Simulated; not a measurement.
Computed with an electronic-structure code on PBE0-D4/def2-TZVP structures; ΔE is electronic, products minus reactants. CCSD(T)/CBS adds triple-zeta CCSD(T) − MP2 to the extrapolated MP2 energy (def2 sets, frozen cores). This one scheme is used for every species. Functionals use def2-TZVPP. Each species was taken in one conformer, which may not be the lowest.

`C=N[SiH2]NC` + NH₃ → `C=N[SiH2]N` + CH₃NH₂  (ligand exchange at the Si–N bond)

`C=N[SiH2]NC`:

Z-matrix (Å, degrees):
```
Si
N 1 1.752
N 1 1.705 2 113.6
H 1 1.495 2 108.4 3 -120.0
H 1 1.482 2 106.6 3 118.7
C 2 1.257 1 122.5 3 119.3
C 3 1.447 1 123.5 2 -70.0
H 3 1.008 1 118.0 2 83.7
H 6 1.097 2 120.7 1 -179.4
H 6 1.104 2 124.0 1 0.6
H 7 1.094 3 111.0 1 -149.9
H 7 1.093 3 109.4 1 -32.0
H 7 1.097 3 113.5 1 88.0
```

NH₃:

Z-matrix (Å, degrees):
```
N
H 1 1.013
H 1 1.013 2 107.1
H 1 1.013 2 107.1 3 -114.5
```

`C=N[SiH2]N`:

Z-matrix (Å, degrees):
```
Si
N 1 1.750
N 1 1.708 2 114.0
H 1 1.493 2 109.5 3 120.4
H 1 1.482 2 105.7 3 -118.9
C 2 1.257 1 123.1 3 -123.4
H 3 1.007 1 120.1 2 76.0
H 3 1.007 1 120.3 2 -69.0
H 6 1.097 2 120.7 1 -179.8
H 6 1.104 2 124.1 1 0.2
```

CH₃NH₂:

```xyz
7

C     0.528    0.128    0.165
N    -0.809    0.093   -0.401
H     0.818   -0.761    0.745
H     0.622    0.997    0.820
H     1.258    0.254   -0.638
H    -1.503   -0.012    0.328
H    -0.914   -0.700   -1.020
```

```
             level  ΔE (kJ/mol)
           PBE0-D4          3.7
SCS-MP2/def2-QZVPP          3.4
```

What does CCSD(T)/CBS give? (Estimate.)

The program gave: +4.1 kJ/mol. The listed levels differ from it by -0.4, -0.7 kJ/mol.

Largest T1 diagnostic among the species: 0.012.

In def2-TZVPP, CCSD(T) changes the Hartree–Fock value by +7.3 kJ/mol (the triples alone add +1.3 kJ/mol) and MP2 changes it by +8.4 kJ/mol. The D4 term adds +5.3 kJ/mol with B3LYP and +3.2 kJ/mol with PBE0; it sums over pairs of atoms, weighted by their polarisabilities, and B3LYP, whose exchange is more repulsive, gets the larger term.

B3LYP here is the variant with VWN-RPA as its local correlation; programs differ in this.

CCSD(T)/CBS has its own doubt, a few kJ/mol and more with outer-core shells, so smaller differences from it don't rank the levels.

Wall times of runs on species here (4 to 13 atoms): PBE0-D4/def2-TZVPP single point (4 runs), 0.46 to 2.6 s each on 2 to 4 threads; CCSD(T)/def2-QZVPP single point, 10 s on 2 threads; PBE0-D4/def2-TZVP relaxation (4 runs), 2.4 to 37 s each on 2 to 4 threads; MP2/def2-QZVPP single point (3 runs), 4.9 to 23 s each on 2 to 4 threads; PBE0-D4/def2-TZVP vibrational analysis (3 runs), 7.5 s to 2.3 min each on 2 threads; CCSD(T)/def2-TZVPP single point (4 runs), 1.6 s to 3.1 min each on 2 to 4 threads. They ran on various AMD EPYC, Arm Neoverse and Intel Xeon processors (where recorded). Some hosts were shared, so the times are rough. The program was a development build.
